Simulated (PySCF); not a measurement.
# Radial density of Bh¹⁰²⁺ (bohrium, charge +102)

TPSSh, [He] 2s2 2p1, 2P determinant. All numbers are calculated (PySCF 2.14, scalar relativity by spin-free X2C-1e, in an uncontracted even-tempered set (17 s from 100 bohr⁻², ratio 2.2; 14 p from 130 bohr⁻², ratio 2.2; 5 d from 490 bohr⁻², ratio 2.4; 5 f from 730 bohr⁻², ratio 2.4; 4 g from 1100 bohr⁻², ratio 2.4)).

```tsv
r (bohr)	4πr²ρ (e/bohr)	4πr²(ρα − ρβ)
0.0150	70.43	10.8598
0.0252	63.63	20.4897
0.0423	64.01	19.0975
0.0712	16.66	5.2452
0.120	0.4499	0.1802
0.201	0.0003458	0.0002
```

Densities and radii are taken from the X2C orbitals without a picture-change correction, which distorts them close to the nucleus.

Spin-orbit coupling, absent here, splits the open shell strongly.
